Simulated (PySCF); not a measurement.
Ranking problems on computed properties.

Each SMILES stands for a single optimised conformer of the isolated species, non-relativistic unless stated. Electronic properties by PySCF.

The conformers computed, where there is a choice (atom-mapped SMILES and torsion angles):
- `[F:1]/[CH:2]=[C:3](/[F:4])[C@@H:5]1[SiH2:6][CH2:7][C@H:8]1[SH:9]`: C2–C3–C5–Si6 55°, H–S9–C8–C7 57°
- `[F:1][CH:2]([F:3])[CH2:4][CH2:5][S:6][CH2:7][SiH3:8]`: F1–C2–C4–C5 -73°, C2–C4–C5–S6 -63°, C4–C5–S6–C7 -69°, C5–S6–C7–Si8 -61°
- `[NH2:1][CH2:2][C:3]([F:4])([F:5])[F:6]`: N1–C2–C3–F4 60°, H–N1–C2–C3 178°, H–N1–C2–C3 -61°
- `[CH3:1][SiH2:2][S:3][CH2:4][CH2:5][CH:6]([F:7])[F:8]`: C1–Si2–S3–C4 -178°, Si2–S3–C4–C5 175°, S3–C4–C5–C6 -66°, C4–C5–C6–F7 -65°
- `[F:1][C@@H:2]1[CH2:3][C@@:4]1([F:5])[C@H:6]1[CH2:7][SiH2:8][S:9]1`: C3–C4–C6–C7 -74°
- `[CH2:1]=[CH:2][SiH2:3][C@@H:4]1[S:5][C@@H:6]1[CH:7]([F:8])[F:9]`: C1–C2–Si3–C4 130°, C2–Si3–C4–S5 162°, S5–C6–C7–F8 103°

The conformers of `F[C@@H]1CSC=CC[Si@@H]1F` aren't listed.

Task: Rank by smallest rotational constant, highest first (GFN2-xTB).
A. `F/C=C(/F)[C@@H]1[SiH2]C[C@H]1S`
B. `NCC(F)(F)F`
C. `FC(F)CCSC[SiH3]`
D. `C[SiH2]SCCC(F)F`

Result: B (2.775 GHz), A (0.732 GHz), C (0.559 GHz), D (0.504 GHz).

Task: By how much do the two ends of that ranking differ?

Result: By 2.271 GHz, between `NCC(F)(F)F` and `C[SiH2]SCCC(F)F`.

Task: Rank by dipole moment, lowest first (PBE0/pcSseg-1 at GFN2-xTB geometries).
A. `F[C@@H]1C[C@@]1(F)[C@H]1C[SiH2]S1`
B. `C[SiH2]SCCC(F)F`
C. `C=C[SiH2][C@@H]1S[C@@H]1C(F)F`
D. `FC(F)CCSC[SiH3]`

Result: C (2.07 D), D (2.72 D), B (3.01 D), A (3.47 D).

Task: Give the two extremes of that set in atomic units.

Result: `C=C[SiH2][C@@H]1S[C@@H]1C(F)F`: 0.81 au; `F[C@@H]1C[C@@]1(F)[C@H]1C[SiH2]S1`: 1.36 au.

Task: Rank by HOMO–LUMO gap, lowest first (PBE0/pcSseg-1 at GFN2-xTB geometries).
A. `F[C@@H]1CSC=CC[Si@@H]1F`
B. `C[SiH2]SCCC(F)F`
C. `FC(F)CCSC[SiH3]`
D. `C(=C(\F)[C@H]1[C@@H](C[SiH2]1)S)/F`
E. `C=C[SiH2][C@@H]1S[C@@H]1C(F)F`

Result: E (6.20 eV), D (6.43 eV), A (6.65 eV), C (6.88 eV), B (7.07 eV).

Time and hardware: 7 timed runs behind this (inputs of 10 to 18 atoms) took 17 to 85 s of wall time each (median 71 s), on one thread of Arm Neoverse N1 or Arm Neoverse V1 (where recorded). Some hosts were shared, so the times are rough.
